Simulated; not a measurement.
A set of 12 reactions (ligand exchange), with CCSD(T)/CBS values in kJ/mol:

```
                                                                 reaction      ΔE
                  `CN([SiH3])B[SiH3]` + `OCO` → `OCOB[SiH3]` + `CN[SiH3]`    13.3
                 `CO[SiH2]Cl` + `F[SiH](F)S` → `CO[SiH2]S[SiH](F)F` + HCl    36.6
                              `CBNCF` + `NC[SiH3]` → `CBNC[SiH3]` + `NCF`   -15.1
`[AlH2][CH]1N[SiH2]1` + `C/N=C/[SeH]` → `C/N=C\[Se][AlH2]` + `C1N[SiH2]1`  -112.3
                       `COCS[SiH3]` + `CC[TeH]` → `CC[Te][SiH3]` + `COCS`    -3.5
                               `[F][GaH][Br]` + H–F → `[F][GaH][F]` + HBr    45.5
                            `BC[SiH](C)Cl` + `BS` → `BS[SiH](C)Cl` + `BC`   -35.8
                    `CB[NH][AlH][CH3]` + H₂Te → `[CH3][AlH][TeH]` + `CBN`   -49.0
`CC(=O)[O][Ge]([F])([F])[F]` + NH₃ → `[NH2][Ge]([F])([F])[F]` + `CC(=O)O`     3.4
                    `O=C[SiH2]Cl` + `CC(N)=O` → `CC(=O)N[SiH2]Cl` + `C=O`   -85.2
              `C[SiH](O)[Si](O)(O)O` + HBr → `C[SiH](O)Br` + `O[SiH](O)O`  -130.8
       `[SiH3][GaH][Cl]` + `NC(O)(F)F` → `OC(F)(F)N[SiH3]` + `[Cl][GaH2]`   -24.1
```

Program: an electronic-structure code. Geometries: PBE0-D4/def2-TZVP. ΔE: electronic, gas phase. CCSD(T)/CBS is the MP2 limit (def2-TZVPP, def2-QZVPP) plus CCSD(T) − MP2 in def2-TZVPP, frozen cores. This one scheme is used for every species. Double bonds are as drawn, so ΔE can hold a change between cis and trans. Functionals use def2-TZVPP. Elements past krypton have def2 core potentials. For Br, Ga, Ge, Se, Te outer-core shells are correlated without core-valence functions, which leaves a few kJ/mol of doubt a bond. Scalar relativity is left out up to krypton. Each species was taken in one conformer, which may not be the lowest. Close contacts that the SMILES don't draw, and that count in the energies: Ge···O 2.15 Å in `CC(=O)[O][Ge]([F])([F])[F]`.

Give the mean, mean absolute and largest difference (level minus CCSD(T)/CBS, kJ/mol) for: PBE-D4, r2SCAN-D4, PBE0-D4, PBE, PBE0, MP2/def2-TZVPP, SCS-MP2/def2-TZVPP, CCSD/def2-TZVPP, CCSD(T)/def2-TZVPP, HF/def2-QZVPP, MP2/def2-QZVPP, SCS-MP2/def2-QZVPP, HF/CBS(def2), CCSD/CBS(def2). (An estimate is asked.)

Computed: 
| level | mean | mean absolute | largest |
| --- | --- | --- | --- |
| PBE-D4 | 3.4 | 6.7 | 22.4 |
| r2SCAN-D4 | 1.0 | 3.4 | 7.7 |
| PBE0-D4 | 1.8 | 4.1 | 12.9 |
| PBE | 3.4 | 7.3 | 20.6 |
| PBE0 | 1.8 | 4.8 | 12.9 |
| MP2/def2-TZVPP | -1.5 | 2.8 | -7.8 |
| SCS-MP2/def2-TZVPP | -1.2 | 3.8 | -9.4 |
| CCSD/def2-TZVPP | 0.9 | 3.1 | -6.5 |
| CCSD(T)/def2-TZVPP | 1.4 | 2.9 | -6.4 |
| HF/def2-QZVPP | -4.1 | 9.5 | -21.1 |
| MP2/def2-QZVPP | -2.4 | 3.0 | -10.0 |
| SCS-MP2/def2-QZVPP | -2.1 | 3.5 | -10.2 |
| HF/CBS(def2) | -4.2 | 9.6 | -21.2 |
| CCSD/CBS(def2) | -0.6 | 1.6 | -5.5 |

The largest T1 diagnostic in the set is 0.015, for `C=O` (customary mark 0.02).

CCSD(T)/CBS is a level of theory with its own doubt, and the functionals carry their triple-zeta basis error, so these figures describe this set and don't rank the functionals.

Wall times of runs on species here (2 to 15 atoms): PBE-D4/def2-TZVPP single point (47 runs), 0.2 to 9 s each on 2 to 4 threads, plus one NVIDIA H100 GPU for 4 of the runs; PBE0-D4/def2-TZVPP single point (47 runs), 0.15 to 11 s each on 2 to 4 threads, plus one NVIDIA H100 GPU for 4 of the runs; CCSD(T)/def2-QZVPP single point (13 runs), 0.75 to 33 s each on 2 to 4 threads, plus one NVIDIA H100 GPU for 4 of the runs; MP2/def2-QZVPP single point (34 runs), 4 to 42 s each on 2 to 4 threads, plus one NVIDIA H100 GPU for 4 of the runs; CCSD(T)/def2-TZVPP single point (47 runs), 0.25 s to 7.5 min each on 2 to 4 threads, plus one NVIDIA H100 GPU for 6 of the runs; PBE0-D4/def2-TZVP vibrational analysis (34 runs), 1.2 s to 5.2 min each on 2 to 4 threads, plus one NVIDIA H100 GPU for one of the runs. They ran on various AMD EPYC, Arm Neoverse and Intel Xeon processors (where recorded). Some hosts and some GPUs were shared, and the program was a development build.
